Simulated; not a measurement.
Results of a calculation; reference values are marked as such.
Species: Th. Configuration: [Rn] 6d2 7p2 (not the ground configuration).

Level of theory: Dirac Kohn-Sham, BLYP, spin-unpolarised, spherical densities, finite nucleus; open shells fill j = l - 1/2 first; Fermi nuclear charge, rms radius 5.7848 fm (a radial shooting solver on a logarithmic mesh with Libxc functionals).

Energy parts (hartree):
part                       energy
total                 -26523.1901
kinetic                32074.5382
electron-nucleus      -68060.1931
Hartree                 9922.9702
exchange-correlation    -460.5053

Orbitals (lengths in bohr, moments of r in powers of bohr; r(max) is where P^2 peaks):
orbital  occ.  eigenvalue (hartree)    r(max)      <r>  small-component weight
1s1/2       2             -4030.472  0.008453  0.01411                1.21e-01
2s1/2       2             -746.6899   0.05021  0.05847                2.84e-02
2p1/2       2             -720.1897   0.03601  0.04745                2.85e-02
2p3/2       4             -594.0141   0.04469  0.05741                2.43e-02
3s1/2       2             -187.1356    0.1416   0.1521                9.71e-03
3p1/2       2             -174.9418    0.1311   0.1430                9.67e-03
3p3/2       4             -146.0457    0.1484   0.1610                8.44e-03
3d3/2       4             -126.3163    0.1144   0.1390                8.33e-03
3d5/2       6             -120.3849    0.1190   0.1443                8.02e-03
4s1/2       2             -47.06070    0.3156   0.3317                3.49e-03
4p1/2       2             -41.57691    0.3116   0.3303                3.39e-03
4p3/2       4             -34.12896    0.3455   0.3664                2.92e-03
4d3/2       4             -25.27842    0.3337   0.3643                2.71e-03
4d5/2       6             -23.90061    0.3436   0.3753                2.59e-03
4f5/2       6             -12.29085    0.2941   0.3677                2.25e-03
4f7/2       8             -11.93963    0.2985   0.3732                2.20e-03
5s1/2       2             -10.39536    0.6610   0.6982                1.09e-03
5p1/2       2              -8.30246    0.6818   0.7286                1.00e-03
5p3/2       4              -6.59390    0.7537   0.8078                8.42e-04
5d3/2       4              -3.51978    0.8216   0.9138                6.56e-04
5d5/2       6              -3.26845    0.8457   0.9423                6.22e-04
6s1/2       2              -1.72614     1.414    1.537                2.68e-04
6p1/2       2              -1.12192     1.546    1.718                2.14e-04
6p3/2       4              -0.83256     1.732    1.941                1.69e-04
6d3/2       2              -0.16542     2.350    2.954                7.31e-05
6d5/2       0              -0.14482     2.452    3.106                6.61e-05
7p1/2       2              -0.08644     4.296    5.102                2.34e-05
7p3/2       0              -0.06136     4.965    5.909                1.72e-05

The highest occupied level is 7p1/2 at -2.352 eV. The configuration is held as typed, so some empty levels lie below it. Summed over all electrons, <r^2> = 129.0 bohr^2, which gives a Langevin (diamagnetic) susceptibility term of -102 x 10^-6 cm^3/mol. The density falls to 0.001 e/bohr^3 at r = 5.75 bohr. The electron density at the nucleus is 5.218e+06 e/bohr^3.

Run time: the calculation behind this needed 0.22 s (wall time) on one thread (processor not recorded).
